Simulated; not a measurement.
Starting geometry of a relaxation: Diboron tetrachloride (intended: SMILES ClB(Cl)B(Cl)Cl), bond B2-Cl3 stretched by 0.5 A.

```xyz
6

Cl    -1.6248    -1.4874     0.6508
B     -0.8001    -0.1389    -0.0295
Cl    -2.0339     1.3547    -1.1115
B      0.8906     0.0285     0.1125
Cl     1.9719    -1.1079    -0.5857
Cl     1.5965     1.3510     0.9632
```
Charge 0, spin multiplicity 1.

Q: Does this structure survive relaxation with B3LYP (VWN5)/def2-TZVP, restricted, and what comes out?

A: After 10 energy evaluations the energy has fallen by 28.2 kcal/mol and the intended bonds are there. The end point (D2d): minimum.

Final geometry:
Distances (Å): Cl1–B2 1.752, B2–Cl3 1.752, B2–B4 1.685, B4–Cl5 1.752, B4–Cl6 1.752; angles (°): Cl1–B2–Cl3 119.5, Cl1–B2–B4 120.2, Cl3–B2–B4 120.2, B2–B4–Cl5 120.3, B2–B4–Cl6 120.2, Cl5–B4–Cl6 119.5.

Bonds are judged by distance (1.2 times the sum of covalent radii, 1.32 for bridging hydrogen, 1.5 where pieces are held stiffly; atoms across a flat four-ring of two O, N, S or halogen bridges, and doubly bridged s-block atoms, are not joined).
